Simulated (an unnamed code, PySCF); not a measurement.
1,3-cyclohexadiene (C6H8), SMILES C1=CCCC=C1.

The structure is a stationary point at ωB97X-D3(BJ)/def2-SVP. Other conformers were not sampled.

Vertical ionisation energy (IE) and electron affinity (EA) in eV. Rows of orbital energies are one-electron estimates. Where ΔSCF, EOM or ADC give a negative EA the extra electron is unbound and the value depends on the basis.

```tsv
level	IE	EA
−ε(HOMO), −ε(LUMO), HF/def2-TZVP (PySCF)	8.20	-3.04
ΔSCF, CAM-B3LYP/def2-SVPD (unnamed code), final states of multiplicity 2 and 2	8.23	-1.09
```

Problem. What vertical singlet–triplet gap does ΔSCF give with CAM-B3LYP/def2-SVPD (unnamed code)? (An estimate is asked for; the answer gives what the named calculation found.)

Solution. 3.03 eV (triplet above singlet where positive).
